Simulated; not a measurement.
The gradient vanishes at this geometry of CH2F2Si.

```xyz
6

C     -0.8869    -0.2197     0.0294
Si     0.7702     0.1870    -0.0248
F      1.8668    -0.9385     0.2073
F     -1.8656     0.6914    -0.1598
H     -1.2643    -1.2198     0.2162
H      1.3797     1.4995    -0.2683
```
Charge 0, spin multiplicity 1.

### Question
Minimum or saddle, according to PBE0/def2-TZVP, restricted?

### Answer
Minimum. Harmonic wavenumbers (cm⁻¹): 176, 196, 290, 370, 748, 793 (the lowest ones). Another start of this set ends 58.1 kcal/mol lower at this level (C=[Si](F)F; C2v).
